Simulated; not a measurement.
All-electron atom: neutral tennessine in [Rn] 5f14 6d10 7s2 7p5 (a chosen configuration; the ground configuration is not known).

All-electron calculation, scalar-relativistic Kohn-Sham, Wu-Cohen GGA, spin-polarised, spherical densities, finite nucleus; open shells are filled with parallel spins first (spin-orbit coupling, left out, can overturn this in heavy ions); Fermi nuclear charge, rms radius 6.13 fm (estimated from 0.836 A^(1/3) + 0.57 fm). Program: a radial shooting solver on a logarithmic mesh with Libxc functionals.

Energy parts (hartree):
| part | energy |
|---|---|
| total | -52885.3587 |
| kinetic | 73082.6289 |
| electron-nucleus | -143694.1120 |
| Hartree | 18466.3029 |
| exchange-correlation | -740.1785 |

Orbitals (lengths in bohr, moments of r in powers of bohr; r(max) is where P^2 peaks):
orbital  occ.  eigenvalue (hartree)   <1/r>       <r>    r(max)
1s up       1             -7984.105   211.7  0.008968  0.004619
1s down     1             -7984.105   211.7  0.008968  0.004619
2s up       1             -1663.609   49.90   0.03774   0.03127
2s down     1             -1663.609   49.90   0.03774   0.03127
2p up       3             -1206.226   33.37   0.03921   0.02996
2p down     3             -1206.226   33.37   0.03921   0.02996
3s up       1             -451.1514   17.50   0.09923   0.09151
3s down     1             -451.1512   17.50   0.09923   0.09151
3p up       3             -329.9295   13.09    0.1105    0.1018
3p down     3             -329.9293   13.09    0.1105    0.1018
3d up       5             -263.2046   11.66    0.1026   0.08482
3d down     5             -263.2044   11.66    0.1026   0.08482
4s up       1             -132.2159   7.609    0.2116    0.2033
4s down     1             -132.2156   7.609    0.2116    0.2033
4p up       3             -93.08176   5.985    0.2416    0.2319
4p down     3             -93.08144   5.985    0.2416    0.2319
4d up       5             -67.75907   5.322    0.2499    0.2351
4d down     5             -67.75873   5.322    0.2499    0.2351
4f up       7             -45.15483   4.944    0.2361    0.1973
4f down     7             -45.15452   4.944    0.2361    0.1973
5s up       1             -36.19913   3.623    0.4141    0.4030
5s down     1             -36.19854   3.623    0.4141    0.4030
5p up       3             -23.01144   2.892    0.4853    0.4683
5p down     3             -23.01089   2.892    0.4853    0.4683
5d up       5             -13.61776   2.477    0.5439    0.5136
5d down     5             -13.61709   2.478    0.5439    0.5136
5f up       7              -5.14946   2.067    0.6251    0.5554
5f down     7              -5.14856   2.067    0.6251    0.5554
6s up       1              -7.57496   1.695    0.8214    0.7830
6s down     1              -7.57348   1.695    0.8214    0.7830
6p up       3              -3.78866   1.298     1.024    0.9536
6p down     3              -3.78709   1.298     1.024    0.9537
6d up       5              -1.14687  0.9606     1.351     1.180
6d down     5              -1.14239  0.9627     1.348     1.179
7s up       1              -0.90970  0.6917     1.873     1.676
7s down     1              -0.89706  0.6948     1.867     1.672
7p up       3              -0.23636  0.4437     2.837     2.374
7p down     2              -0.21766  0.4429     2.850     2.369

The highest occupied level is 7p down at -5.923 eV. Spin moment in Bohr magnetons: 1.

Time and hardware: the calculation behind this took 0.4 s (wall time) on one thread (processor not recorded).
